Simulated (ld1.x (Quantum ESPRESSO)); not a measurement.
Plane-wave convergence, TM semilocal potential for curium

curium (Cm), norm-conserving Troullier–Martins (semilocal form), made with ld1.x (Quantum ESPRESSO) 7.5 (LDA (PZ), scalar-relativistic). Core [Xe] 4f14 5d10, reference 5f7 6s2 6p6 6d1 7s2 7p0. Waves: 6s (bound): rc 1.95 bohr; 6d (bound): rc 2.85 bohr; 5f (bound): rc 1.10 bohr; 6p (bound): rc 1.60 bohr. Local part: the p channel. Core correction: Bessel-smoothed model core, default radius (core density twice the valence density).

Occupied shells without a wave of their own: 7s. They enter only through the test configuration that unscreens the potential, and ld1.x also counts them in the model core charge.

The pseudo-atom Hamiltonian at the reference potential is diagonalised in spherical Bessel functions j_l(qr) that vanish at 20 bohr, with q² up to the cutoff. All-electron valence levels (Ry): 6s -4.1362, 7s -0.3462, 6d -0.1603, 5f -0.5085, 6p -1.9182, 7p -0.0870.

Problem. How do the lowest levels (Ry) of each channel move with the cutoff, and are there ghosts?

Solution.

| cutoff (Ry) | s #1 | s #2 | s #3 | d #1 | f #1 | f #2 | p #1 | p #2 | Σ f·Δε (mRy) |
| --- | --- | --- | --- | --- | --- | --- | --- | --- | --- |
| 8 | -3.9042 | -0.3831 | -0.0071 | -0.1485 | 0.0999 | 0.2077 | -1.7820 | -0.0781 | 5592.2 |
| 18 | -4.1124 | -0.3965 | -0.0087 | -0.1602 | 0.0998 | 0.2068 | -1.8516 | -0.0823 | 4719.8 |
| 30 | -4.1238 | -0.4028 | -0.0096 | -0.1603 | 0.0997 | 0.2049 | -1.9125 | -0.0868 | 4317.9 |
| 50 | -4.1356 | -0.4036 | -0.0097 | -0.1603 | 0.0966 | 0.1304 | -1.9158 | -0.0870 | 4251.3 |
| 70 | -4.1360 | -0.4038 | -0.0098 | -0.1603 | -0.1791 | 0.1003 | -1.9180 | -0.0872 | 2306.6 |
| 110 | -4.1362 | -0.4039 | -0.0098 | -0.1603 | -0.4635 | 0.1001 | -1.9182 | -0.0872 | 314.4 |
| 160 | -4.1362 | -0.4039 | -0.0098 | -0.1603 | -0.5070 | 0.1001 | -1.9182 | -0.0872 | 9.7 |
| 260 | -4.1362 | -0.4039 | -0.0098 | -0.1603 | -0.5084 | 0.1001 | -1.9182 | -0.0872 | 0.2 |
| 400 | -4.1362 | -0.4039 | -0.0098 | -0.1603 | -0.5084 | 0.1001 | -1.9182 | -0.0872 | 0.0 |

Result: no extra level below or beside the all-electron valence levels (s, d, f, p tested); the semilocal form is local in each channel, so this says nothing of the separable form that plane-wave codes build from it; 10 mRy is reached at 160 Ry and 1 mRy at 200 Ry.

The potential misses its own reference levels by up to 0.8 eV. ld1.x takes every shell without a wave as core, so the model core holds the 7s electrons as well and exchange and correlation see them twice. This cancels in the reference configuration, but the file is broken for other ones, and its errors say nothing about a proper core correction. 3 of 9 tests not solved or not reliable.

The calculation behind this took 6.8 s of wall time on one thread (processor not recorded).
